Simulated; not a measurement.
Start from `C#CSC` and change one element to get `C#C[Se]C`.

PBE0-D4/def2-TZVP geometries, multiplicity 1.

Scalar relativity is left out up to krypton.

```csv
property,`C#CSC`
LUMO energy (PBE/def2-TZVPP) / eV,-1.18
LUMO energy (PBE0/def2-TZVPP) / eV,-0.20
HOMO energy (B3LYP/def2-TZVPP) / eV,-6.30
HOMO energy (PBE0/def2-TZVPP) / eV,-6.52
size of the dipole moment (ωB97M-V/def2-TZVPP) / D,1.56
HOMO–LUMO gap (PBE/def2-TZVPP) / eV,4.21
```

(1) Give the same properties after the change, and the shifts. (Estimate.)

Results:

(1) The calculation gave: 
| property | `C#C[Se]C` | shift |
| --- | --- | --- |
| LUMO energy (PBE/def2-TZVPP) / eV | -1.30 | -0.12 |
| LUMO energy (PBE0/def2-TZVPP) / eV | -0.37 | -0.17 |
| HOMO energy (B3LYP/def2-TZVPP) / eV | -6.15 | 0.15 |
| HOMO energy (PBE0/def2-TZVPP) / eV | -6.37 | 0.15 |
| size of the dipole moment (ωB97M-V/def2-TZVPP) / D | 1.48 | -0.08 |
| HOMO–LUMO gap (PBE/def2-TZVPP) / eV | 3.98 | -0.23 |

With PBE0 the HOMO rises by 0.15 eV and the LUMO falls by 0.17 eV, so the gap narrows by about 0.32 eV. PBE moves the HOMO by 0.12 eV and ωB97M-V by 0.16 eV. Dipoles are sizes alone; their direction can turn.

B3LYP here is the variant with VWN-RPA as its local correlation; programs differ in this.

Spin–orbit coupling is left out; it splits and shifts lone-pair levels of the heavy atoms by tenths of an eV.

Positive LUMOs are unbound, so they and the gaps depend on the basis.

Wall times of runs on species here (8 atoms): PBE0-D4/def2-TZVPP single point (2 runs), 2.4 to 3.5 s each; B97M-V/def2-TZVPP single point (2 runs), 9 to 11 s each; wB97M-V/def2-TZVPP single point (2 runs), 10 to 14 s each; PBE0-D4/def2-TZVP relaxation (2 runs), 19 to 24 s each; PBE0-D4/def2-TZVP vibrational analysis (2 runs), 93 s to 2.3 min each. They ran on 2 threads of Arm Neoverse V1. The hosts were shared with other jobs. The program was a development build.
